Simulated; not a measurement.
Consider the formal exchange of groups at a C–Si bond: `N[SiH](S)CCl` + `Cl[SiH2]I` → `ClC[SiH](Cl)I` + `N[SiH2]S`.

Program: an electronic-structure code. Geometries: PBE0-D4/def2-TZVP. ΔE: electronic, gas phase. CCSD(T)/CBS is the MP2 limit (def2-TZVPP, def2-QZVPP) plus CCSD(T) − MP2 in def2-TZVPP, frozen cores. Functionals use def2-TZVPP. B3LYP here is the variant with VWN-RPA as its local correlation; programs differ in this. def2 core potentials past Kr. For I outer-core shells are correlated without core-valence functions, which leaves a few kJ/mol of doubt a bond. One conformer a species, not always the lowest.

```csv
level,ΔE (kJ/mol),difference from CCSD(T)/CBS
PBE-D4,7.6,1.5
PBE0-D4,7.5,1.4
B3LYP-D4,7.3,1.2
ωB97X-V,7.4,1.3
ωB97M-V,7.6,1.5
B2PLYP,6.7,0.6
PBE,7.2,1.1
r2SCAN,8.2,2.1
B3LYP,6.8,0.7
HF/def2-TZVPP,6.6,0.5
MP2/def2-TZVPP,5.7,-0.4
SCS-MP2/def2-TZVPP,5.6,-0.5
CCSD/def2-TZVPP,7.0,0.9
HF/def2-QZVPP,6.3,0.2
MP2/def2-QZVPP,4.8,-1.3
SCS-MP2/def2-QZVPP,4.9,-1.2
CCSD(T)/CBS,6.1,0
```

Largest T1 diagnostic among the species: 0.010.

CCSD(T)/CBS has its own doubt, a few kJ/mol and more with outer-core shells, so smaller differences from it don't rank the levels.

Wall-clock times of runs on species here (5 to 11 atoms): PBE-D4/def2-TZVPP single point (4 runs), 1.3 to 4.7 s each; CCSD(T)/def2-TZVPP single point (4 runs), 8.5 s to 4.6 min each. They ran on 2 to 4 threads of Arm Neoverse V1 or Arm Neoverse V2 (where recorded). Some hosts were shared, so the times are rough. The program was a development build.
